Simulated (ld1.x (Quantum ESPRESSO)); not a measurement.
Scattering properties, PAW potential for Fr (Z = 87)

francium, PAW, made with ld1.x (Quantum ESPRESSO) 7.5 (PBEsol, scalar-relativistic). Core [Xe] 4f14 5d10, reference 6s2 6p6 7s1 7p0. Waves: 6s (bound): rcut 2.25, rcutus 2.85 bohr; 7s (bound): rcut 2.25, rcutus 2.85 bohr; 6p (bound): rcut 2.95, rcutus 3.45 bohr; 7p (bound, empty): rcut 2.95, rcutus 3.45 bohr; 6d channel at 0.3 Ry: rcut 2.60, rcutus 3.15 bohr; 6d channel at 1.25 Ry: rcut 2.60, rcutus 3.15 bohr. Local part: all-electron potential smoothed inside 2.85 bohr (lloc = -1). Core correction: Bessel-smoothed model core, default radius (core density twice the valence density). Augmentation charge: GAUSS, radius 2.55 bohr.

The phase is arctan(r·u′/u) with u = r·R(r), unwrapped; energies in Ry, scanned from -4 to 5 Ry. A pole is an energy at which the radial function vanishes at the test radius. The pseudo phase is shifted by a multiple of π to meet the all-electron one at the reference energy, and phase errors are pseudo minus all-electron; the curves can meet again beyond the range given. Levels narrower than the energy grid can be missing from the lists of poles.

**Question.** For each channel, where are the poles, and over which energies does the pseudopotential scatter like the atom?

**Answer.**

```json
{"channel": "s", "radius (bohr)": "3.77", "reference energy (Ry)": "-0.16", "poles, all-electron": "-2.06, 1.61", "poles, pseudo": "-2.06, 1.62", "unbroken range about the reference energy with phases within 0.05 rad": "below 3.3", "phase error 1 Ry above the reference energy (rad)": "+0.001"}
{"channel": "p", "radius (bohr)": "3.77", "reference energy (Ry)": "-0.04", "poles, all-electron": "-0.74, 2.76", "poles, pseudo": "-0.74, 2.78", "unbroken range about the reference energy with phases within 0.05 rad": "below 4.3", "phase error 1 Ry above the reference energy (rad)": "-0.009"}
{"channel": "d", "radius (bohr)": "3.77", "reference energy (Ry)": "0.30", "poles, all-electron": "0.84, 4.63", "poles, pseudo": "0.84, 4.38", "unbroken range about the reference energy with phases within 0.05 rad": "below 2.5", "phase error 1 Ry above the reference energy (rad)": "-0.000"}
```

The ghost test of this file was not conclusive. Its overlap operator is not positive definite in a basis up to 400 Ry (lowest eigenvalue p -0.11), so the file is unfit for use: the generalised eigenproblem breaks down once the basis is large enough, and its test numbers describe a broken file.

Phases in the d channel:

```json
{"E (Ry)": "-4.00", "all-electron": "1.437", "pseudo": "1.437"}
{"E (Ry)": "-3.76", "all-electron": "1.432", "pseudo": "1.432"}
{"E (Ry)": "-3.52", "all-electron": "1.427", "pseudo": "1.427"}
{"E (Ry)": "-3.28", "all-electron": "1.422", "pseudo": "1.422"}
{"E (Ry)": "-3.04", "all-electron": "1.416", "pseudo": "1.416"}
{"E (Ry)": "-2.80", "all-electron": "1.409", "pseudo": "1.409"}
{"E (Ry)": "-2.56", "all-electron": "1.401", "pseudo": "1.401"}
{"E (Ry)": "-2.32", "all-electron": "1.392", "pseudo": "1.392"}
{"E (Ry)": "-2.08", "all-electron": "1.381", "pseudo": "1.381"}
{"E (Ry)": "-1.84", "all-electron": "1.368", "pseudo": "1.368"}
{"E (Ry)": "-1.60", "all-electron": "1.352", "pseudo": "1.352"}
{"E (Ry)": "-1.36", "all-electron": "1.331", "pseudo": "1.331"}
{"E (Ry)": "-1.12", "all-electron": "1.303", "pseudo": "1.303"}
{"E (Ry)": "-0.88", "all-electron": "1.262", "pseudo": "1.262"}
{"E (Ry)": "-0.64", "all-electron": "1.197", "pseudo": "1.197"}
{"E (Ry)": "-0.40", "all-electron": "1.071", "pseudo": "1.071"}
{"E (Ry)": "-0.16", "all-electron": "0.738", "pseudo": "0.738"}
{"E (Ry)": "0.08", "all-electron": "-0.386", "pseudo": "-0.386"}
{"E (Ry)": "0.32", "all-electron": "-1.209", "pseudo": "-1.209"}
{"E (Ry)": "0.56", "all-electron": "-1.449", "pseudo": "-1.449"}
{"E (Ry)": "0.80", "all-electron": "-1.559", "pseudo": "-1.559"}
{"E (Ry)": "1.04", "all-electron": "-1.630", "pseudo": "-1.630"}
{"E (Ry)": "1.28", "all-electron": "-1.690", "pseudo": "-1.690"}
{"E (Ry)": "1.52", "all-electron": "-1.754", "pseudo": "-1.754"}
{"E (Ry)": "1.76", "all-electron": "-1.838", "pseudo": "-1.839"}
{"E (Ry)": "2.00", "all-electron": "-1.978", "pseudo": "-1.980"}
{"E (Ry)": "2.24", "all-electron": "-2.296", "pseudo": "-2.308"}
{"E (Ry)": "2.48", "all-electron": "-3.188", "pseudo": "-3.237"}
{"E (Ry)": "2.72", "all-electron": "-4.055", "pseudo": "-4.089"}
{"E (Ry)": "2.96", "all-electron": "-4.359", "pseudo": "-4.380"}
{"E (Ry)": "3.20", "all-electron": "-4.490", "pseudo": "-4.506"}
{"E (Ry)": "3.44", "all-electron": "-4.563", "pseudo": "-4.577"}
{"E (Ry)": "3.68", "all-electron": "-4.610", "pseudo": "-4.624"}
{"E (Ry)": "3.92", "all-electron": "-4.644", "pseudo": "-4.660"}
{"E (Ry)": "4.16", "all-electron": "-4.671", "pseudo": "-4.689"}
{"E (Ry)": "4.40", "all-electron": "-4.693", "pseudo": "-4.714"}
{"E (Ry)": "4.64", "all-electron": "-4.713", "pseudo": "-4.739"}
{"E (Ry)": "4.88", "all-electron": "-4.732", "pseudo": "-4.766"}
```

Timing: the calculation behind this took 2.6 s of wall time on one thread (processor not recorded).
